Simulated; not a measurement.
Here is a job for the program.
Input:
```yaml
crystal:
  periodic: [false, false, false]
  atoms:
    - {symbol: Te, position_ang: [-0.00170000, 0.78910000, 0.00000000]}
    - {symbol: H, position_ang: [-1.13910000, -0.39800000, 0.00000000]}
    - {symbol: H, position_ang: [1.14080000, -0.39100000, 0.00000000]}
basis:
  gaussian:
    orbitals: def2-TZVP
hamiltonian:
  xc: hf
magnetization: {spin_polarized: true, initial_magnetization: 2}
```

### Question
What does this run give for the <S^2>, total energy, number of basis functions?

### Answer

The run is for the triplet, an excited state of H2Te, whose ground state is a closed-shell singlet. The total energy leaves out tellurium's inner core electrons, which an effective core potential replaces.

```
Property                          Value
-------------------------  ------------
<S^2>                             2.025
total energy               -268.0250 Eh
number of basis functions            62
```
